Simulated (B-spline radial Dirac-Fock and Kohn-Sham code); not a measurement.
Z = 94 (plutonium), transition energy 48.1 keV. Level of theory: a Dirac-Hartree-Slater potential of the neutral atom with a Latter tail (no hole, which puts coefficients of high multipoles low close above an edge), finite nucleus with surface currents; an atomic code on a B-spline grid. The K shell is not open to conversion at this energy. Subshells that would emit electrons below 1 keV are left out.

Problem. A pure transition shows α(L) = 1650, L1/L2 = 14.2 and L1/L3 = 2.28. What is its multipolarity?
A. M1
B. E2
C. M3
D. M4
E. M2
F. E1
G. E4
H. E3

Solution. E. For comparison, α(L), L1/L2, L1/L3 are E1 0.683, 0.870, 0.817; E2 384, 0.0363, 0.0435; E3 17600, 0.0246, 0.0317; E4 344000, 0.0183, 0.0225; M1 36.6, 8.03, 174; M3 88000, 14.9, 0.210; M4 2.76e+06, 13.4, 0.0584.

Values without a named source are computed, but for edge energies of neutral atoms, which are taken from tables.
